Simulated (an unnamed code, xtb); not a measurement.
A geometry optimisation of C3HSe− with r2SCAN-D4/def2-SVPD

The starting geometry of this gas-phase singlet has its atoms placed at random.

```
atom    x (Å)    y (Å)    z (Å)
   C  -1.1629   1.0771   0.7156
   C  -1.1718  -0.6672  -0.3265
   C  -0.0396  -0.9211   0.4548
  Se   1.6251   0.0323   0.9483
   H   0.2764   0.9476   0.4274
```

One run relaxed it with r2SCAN-D4/def2-SVPD. What is a likely outcome?

It ends as `[CH-]=C=C=[Se]`. Distances that change by over a tenth: C3–Se4 (1.98 → 1.76 Å). Contacts that open: Se4–H5 (1.71 → 4.96 Å). Contacts that close: C1–C2 (2.03 → 1.34 Å), C1–H5 (1.47 → 1.12 Å).

The energy falls by 6.80 eV over 16 steps:

```csv
step,E − E(last) (eV)
1,6.795
3,3.016
4,2.424
6,1.813
8,0.994
9,0.573
11,0.187
13,0.012
14,0.002
16,0.000
```

Final geometry (Å):

```xyz
5

C    -1.4814    0.8151    0.2036
C    -0.3542    0.1329    0.4274
C     0.6209   -0.6557    0.6778
Se    2.0098   -1.6909    1.0086
H    -1.2679    1.8674   -0.0979
```

From the same start GFN2-xTB ends elsewhere, differing in C1–C3 (1.36 against 2.61 Å here).

From so rough a start the end depends on the optimiser's path, so another program may land elsewhere. The end wasn't checked by frequencies. Run with the unnamed code, 26 s on 2 threads of Arm Neoverse V2 (shared host).
